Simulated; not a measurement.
Input (revPBE/def2-TZVPD):

Input:
```yaml
crystal:
  periodic: [false, false, false]
  atoms:
    - {symbol: Ag, position_ang: [-0.00000000, -0.00000000, -0.34334467]}
    - {symbol: F, position_ang: [0.00000000, 0.00000000, 1.79302218]}
basis:
  gaussian:
    orbitals: def2-TZVPD
hamiltonian:
  xc: {name: revPBE}
total_charge: -1
magnetization: {spin_polarized: true, initial_magnetization: 1}
output: {forces: true}
```

Output:

```
Functional definition: revPBE
integrals: 0.02 GiB planned
550 factors; their error is unknown
mean field: 0.19 GiB planned
mean field evaluation 1: about -6712.4653 eV, gradient 4.6e1 eV
mean field evaluation 2: about -6699.2714 eV, gradient 8.5e1 eV
mean field evaluation 4: about -6719.2920 eV, gradient 1.2e1 eV
mean field evaluation 8: about -6719.7875 eV, gradient 6.8e-2 eV
mean field evaluation 16: about -6719.7875 eV, gradient 6.2e-5 eV
mean field -6719.78747627 eV, -246.9476349173 hartree, gradient 6.2e-5 eV, S^2 0.752401; 0 other end points of the search recorded, 0 dependent functions left out
the calculation of the forces begins
reference -6719.78751662 eV, -246.9476364002 hartree; 15, 14 occupied and 65, 66 virtual orbitals, 550 factors
Total energy: -6719.78751662 eV, -246.9476364002 hartree
Atom 0 at    -0.000000    -0.000000    -0.343345 Å, force    -0.000000    -0.000000    -0.272462 eV/Å
Atom 1 at     0.000000     0.000000     1.793022 Å, force     0.000000     0.000000     0.272462 eV/Å
Dipole moment:    -0.000000    -0.000000    -0.490923 e Å
```

The spin state was set by rule; other spins were not relaxed.
